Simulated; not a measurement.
Worked example: the enthalpy of C3H7I + C4H9I → C3H6I2 + C4H10

Species: C3H7I (2-iodopropane) `CC(C)I`, singlet; C4H9I (tert-butyl iodide) `CC(C)(C)I`, singlet; C3H6I2 `CC(I)CI`, singlet; C4H10 (isobutane) `CC(C)C`, singlet. The partners trade H for I; both sit on C, so the bond types are kept.

Shapes, held fixed at every level: PBE0-D4/def2-TZVP. Flexible molecules stand in one conformer, not always the lowest. Programs: an electronic-structure code. The zero-point and thermal terms to 298 K, harmonic and unscaled (PBE0-D4/def2-TZVP), stand in the table.

At r2SCAN0-D4/def2-TZVPP; 1 Eh = 2625.50 kJ/mol:

| species | energy (Eh) | H(298 K) − E (kJ/mol) | tabulated ΔfH (kJ/mol) |
| --- | --- | --- | --- |
| C3H7I | -416.300824 | 263.1 | -40.3 |
| C4H9I | -455.604958 | 339.4 | -72.1 |
| C3H6I2 | -713.501471 | 241.2 | +35.6 |
| C4H10 | -158.400299 | 362.7 | -135.4 |

Task: Work out the reaction enthalpy at 298 K from the calculation and from the table of heats.

Result: 
1. Electronic: (-713.501471) + (-158.400299) − [(-416.300824) + (-455.604958)] = 0.004012 Eh = +10.5 kJ/mol.
2. Zero-point and thermal: (241.2) + (362.7) − [(263.1) + (339.4)] = +1.4 kJ/mol.
3. Computed ΔH = +11.9 kJ/mol.
4. From the heats of formation (Active Thermochemical Tables, CRC Handbook of Chemistry and Physics): (35.6) + (-135.4) − [(-40.3) + (-72.1)] = +12.6 kJ/mol.
5. Computed less tabulated: -0.7 kJ/mol. Tabulated heats carry uncertainties of their own.

For atoms past krypton def2 sets carry core potentials with scalar relativity.

Timing: 8 timed runs behind this (inputs of 11 to 14 atoms) took 2.2 s to 2.3 min of wall time each (median 44 s), on 2 to 4 threads of various AMD EPYC, Arm Neoverse and Intel Xeon processors, plus one NVIDIA H100 GPU for 4 of the runs. The hosts and some GPUs were shared, so the times are rough. The program was a development build.
